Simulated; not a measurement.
Basis sets compared for B(NHMe2)H3 (C₂H₁₀BN). The state is a singlet with charge 0. Geometry PBE0-D4/def2-SVP. The program on 4 threads of Arm Neoverse V1 on a shared host; times are rough, and most runs start from earlier orbitals.

```xyz
14

B     0.387    0.170    1.456
N    -0.354   -0.136    0.036
C     0.333   -1.186   -0.723
C    -0.540    1.085   -0.756
H    -1.277   -0.487    0.297
H     0.400   -2.088   -0.102
H     1.353   -0.843   -0.942
H    -0.193   -1.411   -1.665
H    -1.075    0.876   -1.696
H    -1.097    1.816   -0.158
H     0.449    1.505   -0.980
H     0.427   -0.903    2.048
H    -0.313    1.002    2.023
H     1.500    0.599    1.163
```

B3LYP takes the VWN-RPA correlation.

Binding counts from free atoms (B doublet, N quartet, C triplet, H doublet) in the same basis, without a counterpoise term.

| level | functions | energy (Eh) | HOMO (eV) | LUMO (eV) | binding per atom (eV) | wall time |
| --- | --- | --- | --- | --- | --- | --- |
| HF/STO-3G | 30 | -158.7460 | -9.23 | 14.32 | 3.53 | 0.1 s |
| HF/6-31G | 56 | -160.5982 | -10.83 | 5.07 | 2.64 | 0.2 s |
| PBE-D4/def2-SVP | 106 | -161.4709 | -6.12 | 0.08 | 3.76 | 0.85 s |
| PBE-D4/def2-TZVP | 184 | -161.6519 | -6.33 | -0.40 | 3.74 | 1.4 s |
| r2SCAN-D4/def2-TZVP (with forces) | 184 | -161.7787 | -6.63 | 0.25 | 3.68 | 3.2 s |
| B3LYP-D4/6-31G | 56 | -161.8016 | -7.14 | 1.24 | 3.65 | 0.7 s |
| B3LYP-D4/def2-TZVP | 184 | -161.9132 | -7.49 | 0.12 | 3.70 | 1.7 s |
| PBE0-D4/def2-SVP | 106 | -161.5086 | -7.52 | 0.99 | 3.72 | 0.95 s |
| PBE0-D4/def2-TZVP | 184 | -161.6840 | -7.67 | 0.45 | 3.69 | 1.6 s |

**Question.** Estimate the rows for PBE-D4/def2-TZVPD, r2SCAN-D4/def2-TZVPD, PBE0-D4/def2-TZVPD.

**Answer.** 
| level | functions | energy (Eh) | HOMO (eV) | LUMO (eV) | binding per atom (eV) | wall time |
| --- | --- | --- | --- | --- | --- | --- |
| PBE-D4/def2-TZVPD | 238 | -161.6527 | -6.34 | -0.83 | 3.74 | 2.2 s |
| r2SCAN-D4/def2-TZVPD | 238 | -161.7794 | -6.63 | -0.13 | 3.69 | 3.8 s |
| PBE0-D4/def2-TZVPD | 238 | -161.6847 | -7.68 | -0.16 | 3.70 | 2.6 s |
